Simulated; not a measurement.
Reaction (ligand exchange at the Si–C bond): `N[SiH2]C=S` + `SS` → `N[SiH2]SS` + `C=S`

Gas-phase electronic energies from the program, PBE0-D4/def2-TZVP geometries. CBS: MP2 limit from def2 TZ/QZ plus the TZ coupled-cluster correction, frozen cores. This one scheme is used for every species. DFT in def2-TZVPP. Each species was taken in one conformer, which may not be the lowest.

Question: Is it downhill or uphill in electronic energy at CCSD(T)/CBS, and by how much? (Best estimate.)

Answer: Computed: Downhill: ΔE = -67.2 kJ/mol.

Question: What do these levels give: BLYP-D4, r2SCAN0-D4, CAM-B3LYP-D4, CAM-B3LYP, CCSD(T)/def2-TZVPP, HF/CBS(def2)? (Estimate.)

Answer: The calculation gave: BLYP-D4 -64.0, r2SCAN0-D4 -67.0, CAM-B3LYP-D4 -62.9, CAM-B3LYP -61.2, CCSD(T)/def2-TZVPP -66.2, HF/CBS(def2) -64.5 kJ/mol.

Largest T1 diagnostic among the species: 0.016.

Leaving LDA and LC-ωPBE aside and taking each functional with its dispersion term where it has one, the values, not all of them listed here, spread over 5.0 kJ/mol, from PBE-QIDH to CAM-B3LYP-D4. LDA lies +4.6 kJ/mol from PBE without D4.

Wall-clock times of runs on species here (4 to 9 atoms): BLYP-D4/def2-TZVPP single point (4 runs), 0.55 to 2.9 s each; PBE0-D4/def2-TZVP vibrational analysis (4 runs), 11 s to 2.7 min each. They ran on 2 threads of Arm Neoverse V1 or Arm Neoverse V2. The hosts were shared with other jobs. The program was a development build.
